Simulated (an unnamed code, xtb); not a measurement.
## C5H9NO2: which of two isomers lies lower

Structure a: `CNC(=O)CC(C)=O`, a singlet. Structure b: `C[C@H](C=O)CC(N)=O`, a singlet. Both are isolated molecules in the gas phase, relaxed with B3LYP-D3(BJ)/def2-SVP; the shapes shown needn't be the lowest conformers.

a (Å):

```yaml
atoms:
  - { symbol: C, position_ang: [-3.9531, -1.1276, -1.1516] }
  - { symbol: C, position_ang: [-1.8587, -0.9768, 0.1228] }
  - { symbol: C, position_ang: [-0.3689, -0.5960, 0.0556] }
  - { symbol: C, position_ang: [0.3959, -0.9355, -1.2149] }
  - { symbol: C, position_ang: [1.7982, -1.4632, -1.0334] }
  - { symbol: N, position_ang: [-2.5467, -0.8135, -1.0343] }
  - { symbol: O, position_ang: [-2.3463, -1.3456, 1.1777] }
  - { symbol: O, position_ang: [-0.0864, -0.7733, -2.3200] }
  - { symbol: H, position_ang: [-4.3335, -1.3652, -0.1496] }
  - { symbol: H, position_ang: [-4.1233, -1.9976, -1.8092] }
  - { symbol: H, position_ang: [-4.5191, -0.2724, -1.5565] }
  - { symbol: H, position_ang: [-1.9954, -0.6001, -1.8640] }
  - { symbol: H, position_ang: [0.1088, -1.0269, 0.9449] }
  - { symbol: H, position_ang: [-0.3092, 0.5031, 0.1646] }
  - { symbol: H, position_ang: [1.7556, -2.4441, -0.5299] }
  - { symbol: H, position_ang: [2.3800, -0.7958, -0.3766] }
  - { symbol: H, position_ang: [2.2937, -1.5668, -2.0072] }
```

b (Å):

```xyz
17

C    -0.2280   -1.0370    0.0497
C    -0.0458    0.3719    0.6407
C    -0.7477    1.3905   -0.2294
C     1.4159    0.7336    0.9568
C     2.3886    0.4032   -0.1771
N     2.4295    1.3196   -1.1821
O    -0.2466    2.3804   -0.7100
O     3.0571   -0.6161   -0.1705
H    -1.2943   -1.2866   -0.0671
H     0.2348   -1.7867    0.7069
H     0.2570   -1.1203   -0.9345
H    -0.6151    0.4025    1.5916
H    -1.8320    1.1673   -0.4102
H     1.7506    0.1441    1.8203
H     1.4764    1.8017    1.2172
H     2.9978    1.1095   -1.9941
H     1.7528    2.0757   -1.2136
```

Which of the two would you expect CCSD(T)/def2-SVP + ΔMP2/def2-TZVPP electronic energies to favour?

Too close to call at this level: CCSD(T)/def2-SVP + ΔMP2/def2-TZVPP gives E(b) − E(a) = −0.042 eV.

How the difference moves with the method:

```csv
level,geometry,E(b) − E(a) (eV),departure from the last row (eV),"job, with rough time for the two"
B3LYP-D3(BJ)/def2-SVP,B3LYP-D3(BJ)/def2-SVP,+0.081,+0.124,"optimisation, 1.9 min"
HF/def2-SVP,B3LYP-D3(BJ)/def2-SVP,+0.079,+0.121,part of the CCSD(T) run
MP2/def2-SVP,B3LYP-D3(BJ)/def2-SVP,−0.030,+0.012,part of the CCSD(T) run
CCSD(T)/def2-SVP,B3LYP-D3(BJ)/def2-SVP,−0.005,+0.037,single point
CCSD(T)/def2-SVP + ΔMP2/def2-TZVPP,B3LYP-D3(BJ)/def2-SVP,−0.042,,"single point, 2.6 min"
```

As drawn, b has 1 C–C, 1 N–H in place of 1 C–N, 1 C–H.

The largest departure from CCSD(T)/def2-SVP + ΔMP2/def2-TZVPP is that of B3LYP-D3(BJ)/def2-SVP, 0.124 eV. Levels run at GFN2-xTB geometries aren't shown. The last row adds to CCSD(T) the change of the MP2 difference between the two basis sets, here −0.037 eV.

With thermal terms from frequencies at re-optimised GFN2-xTB minima (ideal gas, soft modes damped towards free rotors, one conformer each, 298.15 K, 1 atm): on the last row, ΔE + ΔZPE = −0.031, ΔH = −0.042, ΔG = −0.004 eV.

The correlated steps freeze 8 core orbitals. Mirror images aren't counted in ΔG. Programs: unnamed code, xtb 6.7.1; the last row on 4 threads of Arm Neoverse V1 on a shared host.

Wall-clock times with 17 atoms in the input: unnamed code (10 runs), 0.26 to 68 s each. They ran on 4 threads of Arm Neoverse V1. Each time covers all that its run computed. The machines were shared, and the unnamed code was a development build.
